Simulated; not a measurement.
Coupled-cluster diagnostics for Au(CO)(OMe) (C₂H₃AuO₂).

Geometry of the singlet (r2SCAN-D4/def2-SVP):

```xyz
8

Au    0.5176   -1.1345   -0.3564
C     1.8389   -2.0568   -1.2983
O     2.6808   -2.5435   -1.9012
O    -0.8639   -0.2075    0.6247
C    -1.0007    1.1846    0.7059
H    -0.1387    1.6764    1.2005
H    -1.8989    1.4140    1.3078
H    -1.1352    1.6674   -0.2830
```

In the def2 sets Au takes a core potential; there is no spin–orbit coupling. Correlated methods freeze 4 core orbitals; core or outer-core shells of Au are correlated, in sets that lack core-valence functions.

Problem. Estimate the CCSD(T) correlation energy, the shares of MP2 and (T), T1 and the reference's ⟨S²⟩ for: charge 0, singlet, own geometry in def2-TZVP; and the rough time on 4 threads of Arm Neoverse V1 on a shared host.

Solution. 
| state | basis | correlation (eV) | MP2 share (%) | (T) share (%) | T1 | ⟨S²⟩ (pure) | wall time |
| --- | --- | --- | --- | --- | --- | --- | --- |
| charge 0, singlet, own geometry | def2-TZVP | -34.292 | 98.9 | 4.1 | 0.020 | 0.00 (0.00) | 2 min |
Customary marks for T1 are 0.02 (closed shells), 0.045 (open shells) and about 0.05 (3d metals). T1 exceeds 0.02 in 1 of 1 rows and 0.045 in 0; the higher it lies, the less the single-reference result can be trusted.
